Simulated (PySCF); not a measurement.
CH7FSi2, singlet, at the geometry of the source list; B3LYP/6-31G, ddCOSMO(2-propanol) (PySCF).

Input for PySCF:
```python
from pyscf import gto, scf, dft, solvent

mol = gto.Mole()
mol.atom = '''
    Si    1.67230000   -0.28990000    0.63100000
    F     2.29410000   -0.89890000   -0.73070000
    Si   -0.28170000    0.82820000    0.12810000
    C    -1.56440000   -0.32200000   -0.68060000
    H     1.54780000   -1.48600000    1.46410000
    H     2.77940000    0.51690000    1.13610000
    H    -0.87690000    1.36140000    1.36470000
    H    -0.07850000    1.97650000   -0.76790000
    H    -1.80200000   -1.16410000   -0.03370000
    H    -1.19830000   -0.72610000   -1.62150000
    H    -2.49180000    0.20400000   -0.88970000
'''
mol.basis = '6-31g'
mol.verbose = 3
mol.build()

mf = dft.RKS(mol)
mf.xc = 'b3lyp'
mf = mf.ddCOSMO()
mf.with_solvent.eps = 19.264
mf.kernel()
mf.analyze()
```

It wrote (shortened; the charges that `analyze()` prints under the heading "Mulliken" are taken in meta-Löwdin orthogonalised orbitals and differ from plain Mulliken charges):

```
converged SCF energy = -721.100396574825
**** MO energy ****
MO #1   energy= -66.1560223404795  occ= 2
MO #2   energy= -66.1125929783409  occ= 2
MO #3   energy= -24.6573503363469  occ= 2
MO #4   energy= -10.1637657104878  occ= 2
MO #5   energy= -5.32487351979431  occ= 2
MO #6   energy= -5.28297921149113  occ= 2
MO #7   energy= -3.68505553844376  occ= 2
MO #8   energy= -3.68054085728009  occ= 2
MO #9   energy= -3.68035114029395  occ= 2
MO #10  energy= -3.64047007437471  occ= 2
MO #11  energy= -3.64024689268262  occ= 2
MO #12  energy= -3.63961095504948  occ= 2
MO #13  energy= -1.16624036050029  occ= 2
MO #14  energy= -0.700229000291099 occ= 2
MO #15  energy= -0.57302371917732  occ= 2
MO #16  energy= -0.511563842748526 occ= 2
MO #17  energy= -0.432306635949818 occ= 2
MO #18  energy= -0.429202475485077 occ= 2
MO #19  energy= -0.415974705500363 occ= 2
MO #20  energy= -0.407685440664575 occ= 2
MO #21  energy= -0.395885375067522 occ= 2
MO #22  energy= -0.342121853368565 occ= 2
MO #23  energy= -0.335253987452007 occ= 2
MO #24  energy= -0.321559539059559 occ= 2
MO #25  energy= -0.293392923474687 occ= 2
MO #26  energy= -0.00756690904652002 occ= 0
MO #27  energy= 0.0278569358224072 occ= 0
MO #28  energy= 0.0513767672899748 occ= 0
MO #29  energy= 0.107466812059204  occ= 0
MO #30  energy= 0.126590060182097  occ= 0
MO #31  energy= 0.13194106077865   occ= 0
MO #32  energy= 0.143513413193167  occ= 0
MO #33  energy= 0.147808895230106  occ= 0
 ** Mulliken atomic charges  **
charge of    0Si =      0.61572
charge of    1F =     -0.49933
charge of    2Si =      0.30713
charge of    3C =     -0.52713
charge of    4H =     -0.07270
charge of    5H =     -0.07427
charge of    6H =     -0.06274
charge of    7H =     -0.05944
charge of    8H =      0.12286
charge of    9H =      0.12320
charge of   10H =      0.12670
Dipole moment(X, Y, Z, Debye): -1.92616,  0.75054,  1.65917
```
